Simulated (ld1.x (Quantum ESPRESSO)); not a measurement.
## Transferability test, PAW potential for caesium

```
Element                 : Cs
Generator               : ld1.x (Quantum ESPRESSO) 7.5
Type                    : PAW
Functional              : PBE
Relativity              : scalar-relativistic
Frozen core             : [Kr] 4d10
Valence charge          : 9
Reference configuration : 5s2 5p6 5d0 6s1 6p0
Partial waves           : 5s (bound): rcut 2.60, rcutus 3.45 bohr; 6s (bound): rcut 2.60, rcutus 3.45 bohr; 5p (bound): rcut 3.35, rcutus 3.65 bohr; 6p (bound, empty): rcut 3.35, rcutus 3.65 bohr; 5d (bound, empty): rcut 4.00, rcutus 4.55 bohr; 5d channel at -0.17 Ry: rcut 4.00, rcutus 4.55 bohr
Local potential         : all-electron potential smoothed inside 2.75 bohr (lloc = -1)
Core correction         : Bessel-smoothed model core inside 2.55 bohr
Augmentation charge     : BESSEL, radius 2.30 bohr
```

Energies are relative to the spin-unpolarised reference configuration 5s2 5p6 5d0 6s1 6p0; without spin polarisation the order of configurations can differ from experiment. Not all tests gave a result: test run stopped at test 4 of 7 (negative rho).

Its overlap operator is not positive definite in a basis up to 400 Ry (lowest eigenvalue p -0.46), so the file is unfit for use: the generalised eigenproblem breaks down once the basis is large enough, and its test numbers describe a broken file.

```csv
valence configuration,charge,ΔE all-electron (eV),error AE − PS (meV)
5s2 5p6 5d0 6s0 6p0,+1,3.864,-0.1
5s2 5p6 5d0 6s0.5 6p0,+0.5,1.471,-0.1
5s2 5p6 5d0 6s0 6p1,0,1.371,+1.3
```

The ghost test of this file was not conclusive.

Cost: the run behind this took 1.4 s (wall time) on one thread (processor not recorded).
